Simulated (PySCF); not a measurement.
Unrelated species, one level of theory. Theory: PySCF, TDDFT CAM-B3LYP/def2-SVPD, vertical, gas phase, core orbitals frozen in the response. Geometries: GFN2-xTB; one conformer of each isolated species. Triplets are in the Tamm–Dancoff approximation. 'Strongest' means the level of largest summed f among the lowest 8 singlets; it needn't be the same kind of state in each.

Problem. Rank by computed lowest triplet energy, lowest first.
A. `C[C@H]1OC[SiH2]1`
B. `C1[SiH2][C@@H](C)[C@@H](F)C1`
C. `CC(C)[C@@H]1[SiH2][C@H]1F`
D. `CC[C@H]1C[Si@@H](F)C1`
E. `C[SiH](C)/C=C\CF`
F. `CCC1(F)C[SiH2]C1`
G. `FC[C@H]1CC[SiH2]C1`
H. `CC(C)[SiH2]/C=C/F`

Solution. E (4.18 eV), H (4.36 eV), C (4.77 eV), A (5.99 eV), F (6.61 eV), D (6.82 eV), B (7.04 eV), G (7.31 eV).

| SMILES | T1 (eV) | HOMO (eV) | LUMO (eV) | strongest (eV) | gap (eV) | S1 mainly |
| --- | --- | --- | --- | --- | --- | --- |
| C[SiH](C)/C=C\CF | 4.18 | -9.11 | 0.48 | 6.77 | 9.59 | H-1→L (86%) |
| CC(C)[SiH2]/C=C/F | 4.36 | -8.96 | 0.77 | 6.94 | 9.72 | H→L (95%) |
| CC(C)[C@@H]1[SiH2][C@H]1F | 4.77 | -8.17 | 0.86 | 6.18 | 9.02 | H→L (79%) |
| C[C@H]1OC[SiH2]1 | 5.99 | -8.63 | 0.73 | 7.11 | 9.36 | H→L (95%) |
| CCC1(F)C[SiH2]C1 | 6.61 | -9.59 | 1.07 | 7.57 | 10.65 | H-1→L (82%) |
| CC[C@H]1C[Si@@H](F)C1 | 6.82 | -9.40 | 1.32 | 7.84 | 10.72 | H→L+1 (57%) |
| C[C@@H]1[SiH2]CC[C@@H]1F | 7.04 | -9.29 | 1.15 | 8.54 | 10.44 | H→L (87%) |
| FC[C@H]1CC[SiH2]C1 | 7.31 | -9.55 | 1.19 | 7.99 | 10.75 | H→L (82%) |

H and L stand for HOMO and LUMO.

Without π bonds the low states are Rydberg-like; a valence basis with one diffuse set may place them up to an eV too high.

Timing: 8 timed runs behind this (TDDFT CAM-B3LYP/def2-SVPD; inputs of 13 to 18 atoms) took 31 s to 2 min of wall time each (median 1.8 min), on one thread of Arm Neoverse N1 or Arm Neoverse V2. The hosts were shared, so the times are rough.
